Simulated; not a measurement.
**Abstraction of F: C3H7FO + GeHF2 → C3H7O + GeHF3**

Species: C3H7FO `COCCF`, singlet; GeHF2 `[F][GeH][F]`, doublet; C3H7O `[CH2]COC`, doublet; GeHF3 `[F][GeH]([F])[F]`, singlet. A radical takes F: the energy is the difference in strength between the C–F bond broken and the Ge–F bond made.

Shapes, held fixed at every level: PBE0-D4/def2-TZVP. Flexible molecules stand in one conformer, not always the lowest. Programs: an electronic-structure code. The zero-point and thermal change to 298 K, harmonic and unscaled (PBE0-D4/def2-TZVP), is -9.9 kJ/mol.

```json
{"level": "r2SCAN-D4/def2-TZVPP", "kind": "meta-GGA", "ΔH(298 K) (kJ/mol)": "-86.9", "less CCSD(T)/def2-TZVPP": "+4.6", "core time (sum over the molecules)": "64 s"}
{"level": "B3LYP-D4/def2-TZVPP", "kind": "global hybrid", "ΔH(298 K) (kJ/mol)": "-70.2", "less CCSD(T)/def2-TZVPP": "+21.3", "core time (sum over the molecules)": "56 s"}
{"level": "BHLYP-D4/def2-TZVPP", "kind": "global hybrid", "ΔH(298 K) (kJ/mol)": "-86.8", "less CCSD(T)/def2-TZVPP": "+4.7", "core time (sum over the molecules)": "46 s"}
{"level": "wB97X-V/def2-TZVPP", "kind": "range-separated hybrid", "ΔH(298 K) (kJ/mol)": "-77.4", "less CCSD(T)/def2-TZVPP": "+14.1", "core time (sum over the molecules)": "1.7 min"}
{"level": "B2PLYP/def2-TZVPP", "kind": "double hybrid", "ΔH(298 K) (kJ/mol)": "-82.2", "less CCSD(T)/def2-TZVPP": "+9.3", "core time (sum over the molecules)": "63 s"}
{"level": "CCSD(T)/def2-SVP", "kind": "coupled cluster or CI", "ΔH(298 K) (kJ/mol)": "-80.9", "less CCSD(T)/def2-TZVPP": "+10.6", "core time (sum over the molecules)": "97 s"}
{"level": "CCSD/def2-TZVPP", "kind": "coupled cluster or CI", "ΔH(298 K) (kJ/mol)": "-95.6", "less CCSD(T)/def2-TZVPP": "-4.1", "core time (sum over the molecules)": "–"}
{"level": "CCSD(T)/def2-TZVPP", "kind": "coupled cluster or CI", "ΔH(298 K) (kJ/mol)": "-91.5", "less CCSD(T)/def2-TZVPP": "0.0", "core time (sum over the molecules)": "16 min"}
```

The highest level, CCSD(T)/def2-TZVPP, gives ΔH(298 K) = -91.5 kJ/mol; the levels span -95.6 to -70.2. The column of differences is taken from that level and isn't an error. No measured value is set beside it here. Open shells run unrestricted unless RO is named. Relativity is left out for Ge unless named. Correlated rows may include outer-core shells of Ge, which these sets cover unevenly. Core time is wall time times threads, on shared x86 and Arm servers, and rough.

Run times: 32 timed runs behind this (inputs of 4 to 12 atoms) took 1.6 s to 6.3 min of wall time each (median 7 s), on 2 to 4 threads of AMD EPYC 7R13 or Arm Neoverse V1 (where recorded), plus one NVIDIA H100 GPU for 2 of the runs. Among them: BHLYP-D4/def2-TZVPP single point (4 runs), 1.6 to 13 s each on 2 to 4 threads; r2SCAN-D4/def2-TZVPP single point (4 runs), 2.3 to 14 s each on 2 to 4 threads; wB97X-V/def2-TZVPP single point (4 runs), 3 to 23 s each on 2 to 4 threads; PBE0-D4/def2-TZVP vibrational analysis (4 runs), 39 s to 6.3 min each on 2 to 4 threads. Each time covers all that its run computed. Some hosts and some GPUs were shared, so the times are rough. The program was a development build.
